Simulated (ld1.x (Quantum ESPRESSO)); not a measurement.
# Varying the TM semilocal potential for plutonium (Pu)

Base potential:

ld1.x (Quantum ESPRESSO) 7.5 input, shortened:

```
&input
   title='Pu', zed=94., rel=1, dft='PBE', iswitch=3,
   config='[Rn] 5f6 6d0 7s0 7p0'
 /
 &inputp
   pseudotype=1, tm=.true., lloc=1,
   nlcc=.false.
 /
4
6S  1  0   2.00   0.00  2.15  2.15  0.0
6D  3  2   0.00   0.00  3.15  3.15  0.0
5F  4  3   6.00   0.00  1.35  1.35  0.0
6P  2  1   6.00   0.00  3.00  3.00  0.0
 &test
   configts(1)='5f6 6s2 6p6 6d0 7s0 7p0'
 /
```

All-electron outer shells of the reference configuration (PBE, scalar-relativistic, ld1.x):

```tsv
shell	level (eV)	outermost node (bohr)	outermost maximum (bohr)
5p	-236.20	0.39	0.67
5d	-119.20	0.41	0.76
6s	-62.41	0.75	1.29
6p	-35.74	0.85	1.56
5f	-15.21	0.42	0.99
7s	-14.60	1.68	3.18
6d	-13.14	1.03	2.27
7p	-9.71	2.11	4.08
```

Cutoffs, loose and tight: the cutoffs (Ry, on a coarse ladder) from which the occupation-weighted sum of valence levels, in a spherical-Bessel basis at the reference potential, stays within 10 and 1 mRy of its value at 400 Ry. They do not see the model core or the augmentation charge, which bear on the density cutoff. Test errors are all-electron minus pseudo excitation energies from the reference, over the configurations 5f6 6s2 6p6 6d0 7s2 7p0; 5f6 6s2 6p6 6d0 7s1 7p0; 5f5 6s2 6p6 6d0 7s0 7p0; 5f6 6s2 6p6 6d0 7s0 7p2; 5f7 6s2 6p6 6d0 7s0 7p0; 5f4 6s2 6p6 6d0 7s0 7p0; 5f6 6s2 6p6 6d0 7s1.5 7p0. A dash means not determined; rows that change the core or the reference have their own tests. The largest error is taken over the tests solved by every variant that gives reliable tests at all: 5f4 6s2 6p6 6d0 7s0 7p0; 5f5 6s2 6p6 6d0 7s0 7p0; 5f6 6s2 6p6 6d0 7s1 7p0; 5f6 6s2 6p6 6d0 7s1.5 7p0; 5f6 6s2 6p6 6d0 7s2 7p0; 5f7 6s2 6p6 6d0 7s0 7p0.

A true bound ghost makes a file unfit for plane-wave use even where its test errors are small: the radial tests pick states by their node count and pass the ghost by. Where a test does run into it, the solver fails or the error is huge.

A semilocal file is local in each channel, so a ghost entry of none says nothing of the separable form that plane-wave codes build from it.

```tsv
change	outcome	cutoff, loose	cutoff, tight	bound ghosts	largest test error (meV)
base	generated	120 Ry	140 Ry	p (extra level of the local part)	+1682
core correction a·sin(br)/r model core inside 0.56 bohr	generated	120 Ry	140 Ry	p (extra level of the local part)	+1669
core correction a·sin(br)/r model core inside 0.70 bohr	generated	120 Ry	140 Ry	p (extra level of the local part)	+1669
core correction a·sin(br)/r model core inside 0.86 bohr	generated	120 Ry	140 Ry	p (extra level of the local part)	+1669
core correction a·sin(br)/r model core inside 1.00 bohr	generated	120 Ry	140 Ry	p (extra level of the local part)	+1669
core correction a·sin(br)/r model core inside 1.20 bohr	generated	120 Ry	140 Ry	p (extra level of the local part)	+1670
core correction a·sin(br)/r model core inside 1.30 bohr	generated	120 Ry	140 Ry	p (extra level of the local part)	+1670
core correction a·sin(br)/r model core inside 1.42 bohr	generated	120 Ry	140 Ry	p (extra level of the local part)	+1672
core correction a·sin(br)/r model core inside 1.64 bohr	generated	120 Ry	140 Ry	p (extra level of the local part)	+1678
```

Time and hardware: 9 timed runs behind this took 2.6 to 2.7 s of wall time each (median 2.7 s), on one thread (processor not recorded).
